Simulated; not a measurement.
Reactions of CH₆AlBrSi (`[CH3][AlH][SiH2]Br`).

Gas-phase electronic energies from the program, PBE0-D4/def2-TZVP geometries. CBS: MP2 limit from def2 TZ/QZ plus the TZ coupled-cluster correction, frozen cores. This one scheme is used for every species. DFT in def2-TZVPP. def2 core potentials past Kr. For Br, I outer-core shells are correlated without core-valence functions, which leaves a few kJ/mol of doubt a bond. Scalar relativity is left out up to krypton. One conformer a species, not always the lowest. Close contacts that the SMILES don't draw, and that count in the energies: Br···Al 2.67 Å in `[CH3][AlH][SiH2]Br`; H···Al 1.98 Å in `[CH3][AlH][SiH2]S[SiH3]`.

| reaction | r2SCAN-D4 (kJ/mol) | B2PLYP (kJ/mol) |
| --- | --- | --- |
| `[CH3][AlH][SiH2]Br` + `BrI` → `Br[SiH2]Br` + `[CH3][AlH][I]` | -280 | -287 |
| `[CH3][AlH][SiH2]Br` + `BS[SiH3]` → `[CH3][AlH][SiH2]S[SiH3]` + `BBr` | 25 | 29 |
| `[CH3][AlH][SiH2]Br` + `N[SiH3]` → `[SiH3]N[SiH2]Br` + `[CH3][AlH2]` | -49 | -63 |
| `[CH3][AlH][SiH2]Br` + propene → `C=C[SiH2]Br` + `[CH3][AlH][CH3]` | -18 | -29 |
| `[CH3][AlH][SiH2]Br` + `NBO` → `[CH3][AlH][O]BN` + `[SiH3]Br` | -127 | -145 |
| `[CH3][AlH][SiH2]Br` + HBr → `Br[SiH2]Br` + `[CH3][AlH2]` | -71 | -83 |
| `[CH3][AlH][SiH2]Br` + H₂O → `[CH3][AlH][OH]` + `[SiH3]Br` | -128 | -145 |
| `[CH3][AlH][SiH2]Br` + `F[SiH2]CC[SiH3]` → `[CH3][AlH][CH2][SiH2]F` + `[SiH3]C[SiH2]Br` | -79 | -86 |
| `[CH3][AlH][SiH2]Br` + HCl → `Cl[SiH2]Br` + `[CH3][AlH2]` | -75 | -88 |
| `[CH3][AlH][SiH2]Br` + `CO[SiH2]B(O)F` → `OB(F)[SiH2]Br` + `CO[SiH2][AlH][CH3]` | 23 | 18 |

**Question.** Give the CCSD(T)/CBS values in the same order. (An estimate is asked.)

**Answer.** The calculation gave: -285, 22, -59, -26, -134, -79, -131, -83, -81, 19 kJ/mol.

Largest T1 diagnostic: 0.014, for `BS[SiH3]`.

Wall times of runs on species here (2 to 14 atoms): PBE0-D4/def2-TZVPP single point (27 runs), 0.2 to 6 s each; r2SCAN-D4/def2-TZVPP single point (27 runs), 0.45 to 9.5 s each; PBE0-D4/def2-TZVP relaxation (27 runs), 0.65 s to 3.1 min each; CCSD(T)/def2-TZVPP single point (27 runs), 0.25 s to 17 min each; PBE0-D4/def2-TZVP vibrational analysis (21 runs), 0.8 s to 3.8 min each. They ran on 2 to 4 threads of various AMD EPYC, Arm Neoverse and Intel Xeon processors (where recorded). Some hosts were shared, so the times are rough. The program was a development build.
